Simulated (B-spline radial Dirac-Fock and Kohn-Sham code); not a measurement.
**Np: input and output of one calculation**

ΔSCF core binding energies without Breit or QED terms, calculated with a B-spline atomic structure program. Keys: rel is the Hamiltonian (dirac, or spin-free x2c and nr, where L3 and M5 stand for the whole 2p and 3d shells), method is hf or an exchange,correlation pair (spin-unpolarised, also for the hole states), nuc the nuclear model, radius_factor scales its radius, rmax is the box in bohr, h the logarithmic mesh step, order the B-spline order, points the quadrature points per cell, c_factor scales the speed of light, and damp, ndamp, maxit and tol steer the iteration. The run stops when the commutator error falls below 10·tol·max(1, Z/10), or the numerical noise floor, and the energy has settled to about 1e-8 Ha; the virial ratio is −V/T.

Input (task.json):

```json
{"items": [{"Z": 93, "q": 0, "cfg": [[1, 0, 2], [2, 0, 2], [2, 1, 6], [3, 0, 2], [3, 1, 6], [3, 2, 10], [4, 0, 2], [4, 1, 6], [4, 2, 10], [4, 3, 14], [5, 0, 2], [5, 1, 6], [5, 2, 10], [5, 3, 4], [6, 0, 2], [6, 1, 6], [6, 2, 1], [7, 0, 2]], "A": 237, "rrms": 5.7436, "do": "settings", "holes": ["K", "L3", "M5"],
  "settings": [{"rel": "dirac", "method": "lda,", "nuc": "fermi", "radius_factor": 1.0, "rmax": 45.0, "h": 0.3, "order": 8, "points": 10, "c_factor": 1.0, "maxit": 60, "damp": 0.5, "ndamp": 3, "tol": 1e-08}]}]}
```

Command: `python xray2_run.py task.json out`

Ground-state iterations:

```
iter   energy (Ha)        error
   1   -28826.87246134  3.01e+00
   2   -28831.14507337  4.48e-01
   3   -28835.40414688  1.12e-01
   4   -28835.72148247  4.12e-02
   5   -28835.74169998  2.11e-02
   6   -28835.75872754  8.91e-03
   7   -28835.76024539  6.26e-03
   8   -28835.76160181  6.96e-04
   9   -28835.76163038  3.12e-05
  10   -28835.76163043  5.75e-06
  11   -28835.76163043  8.30e-07
```

The ground state converged in 11 iterations, with total energy -28835.76163 Ha, virial ratio 1.81309 and highest orbital energy -1.33 eV. ΔSCF binding energies: K (1s) 119427.7 eV, L3 (2p3/2) 17612.1 eV, M5 (3d5/2) 3647.8 eV.
